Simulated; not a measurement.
A set of 12 reactions (isomerisation), with CCSD(T)/CBS values in kJ/mol:

| reaction | ΔE |
| --- | --- |
| `C=C(Cl)OC` → `C/C(O)=C/Cl` | -75.5 |
| `CC1C=C1F` → `FC1C=CC1` | -123.3 |
| `C=C1CC1(F)[SiH3]` → `CC(F)C1=C[SiH2]1` | -50.4 |
| `CSCO` → `COCS` | 40.7 |
| `CC(F)=C=C[SiH3]` → `C=C=C[SiH](C)F` | -273.9 |
| `C#C[CH](F)[SnH3]` → `C#[C][SnH]([CH3])[F]` | -228.4 |
| `CC1CCC(=O)O1` → `C=C(C)C(=O)OC` | 76.9 |
| `CBC(C)=S` → `BCC(C)=S` | 51.6 |
| `FC/C=N\[SiH3]` → `C[SiH](F)C=N` | -216.5 |
| `OBN[SiH3]` → `BO[SiH2]N` | 13.3 |
| `N#CC(N)(F)[SiH3]` → `CN1C=N[SiH]1F` | -266.2 |
| `C=CC([SiH3])=S` → `CC#CS[SiH3]` | -15.8 |

Computed with an electronic-structure code on PBE0-D4/def2-TZVP structures; ΔE is electronic, products minus reactants. CBS: MP2 limit from def2 TZ/QZ plus the TZ coupled-cluster correction, frozen cores. This one scheme is used for every species. Double bonds are as drawn, so ΔE can hold a change between cis and trans. DFT in def2-TZVPP. B3LYP here is the variant with VWN-RPA as its local correlation; programs differ in this. Elements past krypton have def2 core potentials. For Sn outer-core shells are correlated without core-valence functions, which leaves a few kJ/mol of doubt a bond. Each species was taken in one conformer, which may not be the lowest. Close contacts that the SMILES don't draw, and that count in the energies: S···B 2.24 Å in `CBC(C)=S`.

Question: Give the mean, mean absolute and largest difference (level minus CCSD(T)/CBS, kJ/mol) for: PBE-D4, r2SCAN-D4, PBE0-D4, B3LYP-D4, ωB97X-V, ωB97M-V, B2PLYP, r2SCAN, PBE0, MP2/def2-TZVPP, CCSD/def2-TZVPP, HF/def2-QZVPP, SCS-MP2/def2-QZVPP, HF/CBS(def2). (Estimate.)

Answer: Computed: 
| level | mean | mean absolute | largest |
| --- | --- | --- | --- |
| PBE-D4 | 12.5 | 12.8 | 37.2 |
| r2SCAN-D4 | 5.7 | 7.9 | 23.2 |
| PBE0-D4 | 7.8 | 10.6 | 31.3 |
| B3LYP-D4 | 6.8 | 10.0 | 26.4 |
| ωB97X-V | 5.5 | 8.3 | 20.2 |
| ωB97M-V | 3.9 | 5.2 | 19.7 |
| B2PLYP | 3.0 | 6.3 | 12.6 |
| r2SCAN | 5.6 | 7.9 | 23.0 |
| PBE0 | 7.4 | 10.8 | 30.3 |
| MP2/def2-TZVPP | -0.7 | 3.7 | -13.7 |
| CCSD/def2-TZVPP | 2.1 | 4.7 | 11.4 |
| HF/def2-QZVPP | -3.7 | 9.9 | -24.9 |
| SCS-MP2/def2-QZVPP | -1.8 | 3.5 | -13.3 |
| HF/CBS(def2) | -3.9 | 9.8 | -25.0 |

The largest T1 diagnostic in the set is 0.018, for `CBC(C)=S` (customary mark 0.02).

CCSD(T)/CBS is a level of theory with its own doubt, and the functionals carry their triple-zeta basis error, so these figures describe this set and don't rank the functionals.

Wall-clock times of runs on species here (10 to 15 atoms): PBE-D4/def2-TZVPP single point (24 runs), 1 to 7 s each on 2 to 8 threads, plus one NVIDIA H100 GPU for one of the runs; wB97X-V/def2-TZVPP single point (24 runs), 3 to 9.5 s each on 2 to 8 threads, plus one NVIDIA H100 GPU for one of the runs; MP2/def2-QZVPP single point (23 runs), 6.5 to 37 s each on 2 to 8 threads, plus one NVIDIA H100 GPU for one of the runs; CCSD(T)/def2-TZVPP single point (24 runs), 7 s to 14 min each on 2 to 8 threads, plus one NVIDIA H100 GPU for 2 of the runs. They ran on various AMD EPYC, Arm Neoverse and Intel Xeon processors (where recorded). Some hosts and some GPUs were shared, and the program was a development build.
